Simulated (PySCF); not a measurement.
C₄H₁₁As, charge -1, doublet, at the geometry of the source list (a state made from the parent by changing its charge; the spin is typed, not shown lowest) (in this run its highest filled SCF level lies above zero, so its values depend strongly on the basis, on diffuse functions most of all). Base run: WB97X/STO-3G (PySCF).

Geometry (Å):
```xyz
16

C     -0.0874     1.1688     0.7616
C      0.0082    -0.0949    -0.0836
C     -0.1050    -1.3245     0.8133
C     -1.1094    -0.1071    -1.1223
As     1.7730    -0.1969    -1.0662
H     -1.0376     1.2009     1.2969
H     -0.0226     2.0589     0.1338
H      0.7177     1.2028     1.4966
H     -0.0257    -2.2406     0.2226
H     -1.0554    -1.3351     1.3439
H      0.6984    -1.3272     1.5524
H     -1.0606    -1.0163    -1.7271
H     -1.0195     0.7542    -1.7895
H     -2.0888    -0.0670    -0.6417
H      1.8189     1.2752    -1.3611
H      2.5958     0.0489     0.1704
```
Charge -1, spin multiplicity 2.
Orbitals are unrestricted.
All else is at PySCF's defaults.
Base energy -2367.51526 Eh.

The base run was repeated with changes; each row names its change, and settings that it needs were set with it.

```csv
change,ΔE vs base (mEh),grid points,electrons on the grid,outcome
base,0.000,184784,68.99991,converged
grids.level = 4,0.033,317408,69.00000,converged
"grids.atom_grid = (50, 194)",1.902,105584,69.00043,converged
"grids.atom_grid = (30, 110)",14.306,39432,69.00020,converged
grids.level = 2,0.161,117000,68.99988,converged
grids.radi_method = gauss_chebyshev,-0.063,181272,68.99991,converged
grids.prune = off,0.002,295760,68.99991,converged
grids.prune = dft.gen_grid.treutler_prune,-0.119,160872,68.99991,converged
grids.becke_scheme = stratmann,0.002,184784,68.99991,converged
grids.radi_method = delley,0.034,199968,68.99991,converged
grids.prune = dft.gen_grid.sg1_prune,-,-,-,input refused
```

Open shells are given as the SCF converged; they aren't shown to be the lowest states, and a large step between rows can be another state.

- grids.prune = dft.gen_grid.sg1_prune: ended with `IndexError: index 33 is out of bounds for axis 0 with size 19`
